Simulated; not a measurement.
A run for the program: U-CCSD(T)/def2-TZVPP on H6InN (SMILES N.[InH3]), a point of a bond scan (R = 1.369 Å). Elements past Kr take the def2 small-core potentials; no spin–orbit coupling. The run froze 10 orbitals, filled d shells among them.

Input:
```yaml
crystal:
  periodic: [false, false, false]
  atoms:
    - {symbol: In, position_ang: [-0.31955275, -0.04954558, 0.23611155]}
    - {symbol: H, position_ang: [0.53990226, -0.80253551, 1.55008233]}
    - {symbol: H, position_ang: [-0.72353603, 1.64023886, 0.35273930]}
    - {symbol: H, position_ang: [-1.21100691, -1.05393768, -0.87234772]}
    - {symbol: N, position_ang: [1.61916781, 0.25104651, -1.19637280]}
    - {symbol: H, position_ang: [1.26389186, 0.85108544, -2.37459451]}
    - {symbol: H, position_ang: [2.04781425, -0.64205645, -1.41350722]}
    - {symbol: H, position_ang: [2.31473594, 0.83317866, -0.74269321]}
basis:
  gaussian:
    orbitals: def2-TZVPP
correlation: {method: ccsd_t, electrons: outside_noble_gas}
scf: {omitted_lower_state_checks: [cluster_reference]}
magnetization: {spin_polarized: true, initial_magnetization: 0}
```

Output:

```
WARN dft: RAYON_NUM_THREADS=1 ignored (pool sized by the plan → 1); use --threads N
Functional definition: HF
these checks for a lower state are left out or cut short: cluster_reference
integrals: 0.76 GiB planned
1123 factors; integrals over basis functions are off by at most 1.1e-3 eV
mean field: 0.55 GiB planned
mean field evaluation 1: about -6721.9514 eV, gradient 1.9e1 eV
mean field evaluation 2: about -6721.9535 eV, gradient 1.9e1 eV
mean field evaluation 4: about -6723.8349 eV, gradient 1.9e0 eV
mean field evaluation 8: about -6723.8673 eV, gradient 1.2e-1 eV
mean field -6723.86752586 eV, -247.0975739741 hartree, gradient 5.2e-6 eV, S^2 0.000000; 0 other end points of the search recorded, 0 dependent functions left out
10 core orbitals not correlated, not the lowest: weight in the atoms' cores, before any rotation towards them, 0.984 or more for the frozen orbitals, at most 0.010 for the correlated occupied ones
reference -6723.86752586 eV, -247.0975739741 hartree; 7, 7 occupied and 148, 148 virtual orbitals, 1123 factors
second order -9.11462006 eV of doubles, -0.00000000 eV of singles
coupled cluster: 1.86 GiB planned
cycle   1  -9.64884345 eV  change   -5.3e-1 eV  update   7.3e-2
cycle   2  -9.99941385 eV  change   -3.5e-1 eV  update   2.5e-2
cycle   3  -10.04681850 eV  change   -4.7e-2 eV  update   8.7e-3
cycle   4  -10.04718986 eV  change   -3.7e-4 eV  update   2.4e-3
cycle   5  -10.04751536 eV  change   -3.3e-4 eV  update   7.3e-4
cycle   6  -10.04742360 eV  change    9.2e-5 eV  update   2.5e-4
cycle   7  -10.04737757 eV  change    4.6e-5 eV  update   1.0e-4
cycle   8  -10.04739672 eV  change   -1.9e-5 eV  update   5.0e-5
cycle   9  -10.04740059 eV  change   -3.9e-6 eV  update   1.9e-5
cycle  10  -10.04739495 eV  change    5.6e-6 eV  update   6.7e-6
perturbative correction -0.30662480 eV, -0.0112682535 hartree
Total energy: -6734.22154560 eV, -247.4780771816 hartree
Checks for a lower state left out: cluster_reference
```

The calculation finished and met its thresholds.

Cost: very roughly 40 core-seconds.
